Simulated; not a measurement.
Results of a calculation; reference values are marked as such.
Numerical settings for neutral uranium, [Rn] 5f3 6d1 7s2. Code: a radial shooting solver on a logarithmic mesh with Libxc functionals. Model: Dirac Kohn-Sham, PBE, spin-unpolarised, spherical densities, finite nucleus; open shells fill j = l - 1/2 first; Fermi nuclear charge, rms radius 5.8571 fm. The defaults (mesh step 0.008 in ln r, mesh end at 40 bohr or more with all orbitals vanishing there, Anderson mixing 0.5 over 9 steps, residual threshold near 1e-9 with the energy settled to 1e-9 hartree or 1e-11 of itself, here a cap of 57 iterations) give E = -28064.919 hartree and 6d3/2 at -2.524 eV in 15 iterations. Run on one thread of a shared host, so times are rough (Arm Neoverse V2): 0.19 s of CPU time, 0.19 s wall, 15 iterations on 2440 mesh points. Changes against that run (0 stands for a change within the tolerance of the run):

setting                    iterations  converged  E (mhartree)  e(6d3/2) (meV)  CPU (s)
mesh step in ln r 0.08              3         no      diverged               -     0.03
mesh step in ln r 0.2               4         no      diverged               -     0.01
mesh step in ln r 0.12              4         no      diverged               -     0.01
residual threshold 1e-13           25        yes             0               0     0.25
residual threshold 0.01             8        yes             0           -2.72     0.14
mixing 0.2                         19        yes             0               0     0.25
linear mixing, mixing 0.2          57         no             0               0     0.53
linear mixing, mixing 1            57         no      +4.8e+05       -9.99e+05      2.8
mixing history 3                   17        yes             0               0     0.21
iteration cap 3                     3         no         +30.7       -1.01e+03     0.06

No run marked as converged misses the energy by more than 1 mhartree. A mesh that ends early acts as a hard wall.
